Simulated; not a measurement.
Consider the ligand exchange at a Zn–C bond: `[CH3][Zn][CH2][AlH2]` + HBr → `[CH3][Zn][Br]` + `[CH3][AlH2]`.

Computed with an electronic-structure code on PBE0-D4/def2-TZVP structures; ΔE is electronic, products minus reactants. CCSD(T)/CBS adds triple-zeta CCSD(T) − MP2 to the extrapolated MP2 energy (def2 sets, frozen cores). This one scheme is used for every species. DFT in def2-TZVPP. B3LYP here is the variant with VWN-RPA as its local correlation; programs differ in this. For Br outer-core shells are correlated without core-valence functions, which leaves a few kJ/mol of doubt a bond. Scalar relativity is left out up to krypton. Each species was taken in one conformer, which may not be the lowest.

| level | ΔE (kJ/mol) | difference from CCSD(T)/CBS |
| --- | --- | --- |
| BLYP-D4 | -145.0 | 8.6 |
| r2SCAN-D4 | -151.1 | 2.5 |
| PBE0-D4 | -152.3 | 1.3 |
| PBE-QIDH | -155.8 | -2.2 |
| revPBE | -147.2 | 6.4 |
| BLYP | -150.0 | 3.6 |
| B3LYP | -157.5 | -3.9 |
| BHLYP | -170.3 | -16.7 |
| LC-ωPBE | -152.5 | 1.1 |
| RPA@PBE/def2-TZVPP | -136.8 | 16.8 |
| MP2/def2-SVP | -147.8 | 5.8 |
| CCSD(T)/def2-SVP | -145.8 | 7.8 |
| MP2/def2-TZVPP | -143.7 | 9.9 |
| CCSD(T)/def2-TZVPP | -145.6 | 8.0 |
| HF/def2-QZVPP | -194.1 | -40.5 |
| MP2/def2-QZVPP | -148.6 | 5.0 |
| CCSD(T)/CBS | -153.6 | 0 |

Largest T1 diagnostic among the species: 0.013.

At CCSD(T), def2-SVP lies +7.8 kJ/mol from the extrapolated value and def2-TZVPP +8.0 kJ/mol. From BLYP to BHLYP (50 % exact exchange), in def2-TZVPP and without D4, ΔE moves by −20.2 kJ/mol. Leaving LDA and LC-ωPBE aside and taking each functional with its dispersion term where it has one, the values, not all of them listed here, spread over 26.0 kJ/mol, from BHLYP-D4 to revPBE-D4. LDA lies +10.4 kJ/mol from PBE without D4.

CCSD(T)/CBS has its own doubt, a few kJ/mol and more with outer-core shells, so smaller differences from it don't rank the levels.

Wall-clock times of runs on species here (2 to 11 atoms): CCSD(T)/def2-SVP single point (2 runs), 0.45 to 0.55 s each on 2 threads; PBE0-D4/def2-TZVPP single point (4 runs), 0.5 to 6 s each on 2 to 4 threads; r2SCAN-D4/def2-TZVPP single point (4 runs), 1.1 to 8.6 s each on 2 to 4 threads; CCSD(T)/def2-QZVPP single point (2 runs), 6.5 s to 6.2 min each on 2 threads. They ran on AMD EPYC 7R13 or Arm Neoverse V1 (where recorded). Some hosts were shared, and the program was a development build.
